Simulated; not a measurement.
Coulomb parameter of the 5f shell of the uranium ion U3+ in the model configuration [Rn] 5f2 7s1, as a second difference U = [E(n + 1) + E(n - 1) - 2 E(n)] / (1)^2 with all orbitals relaxed. "Bare": the charge of the atom changes with n. "Screened": the 7s shell takes up the change at fixed total charge, which measures U(5f,5f) + U(7s,7s) - 2 U(5f,7s). Calculated with a radial shooting solver on a logarithmic mesh with Libxc functionals: scalar-relativistic Kohn-Sham, r2SCAN, spin-unpolarised, spherical densities, finite nucleus; meta-GGA in the generalised Kohn-Sham scheme; Fermi nuclear charge, rms radius 5.8571 fm.

case,configuration,E - E(n) (eV)
start,[Rn] 5f2 7s1,0.000
bare +1,[Rn] 5f3 7s1,-24.055
bare -1,[Rn] 5f1 7s1,38.008
screened +1,[Rn] 5f3,-6.013
screened -1,[Rn] 5f1 7s2,9.358

U(bare) = 13.953 eV, U(screened by 7s) = 3.346 eV, against the Slater integral F0(5f,5f) = 18.444 eV with frozen orbitals.

Cost: 5 timed runs behind this took 0.11 to 0.12 s of wall time each (median 0.12 s), on one thread (processor not recorded).
